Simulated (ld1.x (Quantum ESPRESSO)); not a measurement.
Po (Z = 84): one change to a TM potential, before and after

polonium, norm-conserving Troullier–Martins (Kleinman–Bylander form), made with ld1.x (Quantum ESPRESSO) 7.5 (PBE, scalar-relativistic). Core [Xe] 4f14, reference 5d10 6s2 6p4. Waves: 6p (bound): rc 1.75 bohr; 5d (bound): rc 1.20 bohr; 6s (bound): rc 1.85 bohr. Local part: the s channel. Core correction: none.

Change: wave 6s (bound): rc 1.85 bohr becomes 6s (bound): rc 2.72 bohr.

Cutoffs: the cutoffs (Ry, on a coarse ladder) from which the occupation-weighted sum of valence levels, in a spherical-Bessel basis at the reference potential, stays within 10 and 1 mRy of its value at 400 Ry; they do not see the model core or the augmentation charge, which bear on the density cutoff. Errors are all-electron minus pseudo energies relative to the spin-unpolarised reference configuration.

Problem. What does the change do?

Solution. The potential gets neither clearly harder nor softer (100 Ry and 140 Ry → 100 Ry and 140 Ry); the d channel sets the loose cutoff, while the largest relative change is in s, which becomes softer; of the 7 tests that both files solve, the error grows in 5 and shrinks in 2 by more than 15 % and 0.3 meV (median size 1.5 → 27.7 meV); neither file shows a bound ghost.

| quantity | base | changed |
| --- | --- | --- |
| cutoff, loose | 100 Ry | 100 Ry |
| cutoff, tight | 140 Ry | 140 Ry |
| loose cutoff by channel (10 mRy a level) | p 30 Ry, d 50 Ry, s 25 Ry | p 30 Ry, d 50 Ry, s 8 Ry |
| bound ghosts | none | none |
| error for 5d10 6s2 6p3, meV [ΔE 9.21 eV] | -1.9 | +1.4 |
| error for 5d10 6s2 6p2, meV [ΔE 26.20 eV] | -1.5 | +16 |
| error for 5d10 6s2 6p1, meV [ΔE 51.71 eV] | +0.9 | +51 |
| error for 5d10 6s1 6p4, meV [ΔE 21.36 eV] | +2.9 | -16 |
| error for 5d10 6s1 6p5, meV [ΔE 11.46 eV] | -0.5 | -28 |
| error for 5d9 6s2 6p5, meV [ΔE 29.35 eV] | -140 | -50 |
| error for 5d10 6s2 6p0, meV [ΔE 86.31 eV] | +1.0 | +107 |

Timing: of two timed runs behind this, the shorter took 2.8 s of wall time and the longer 4.3 s, on one thread (processor not recorded).
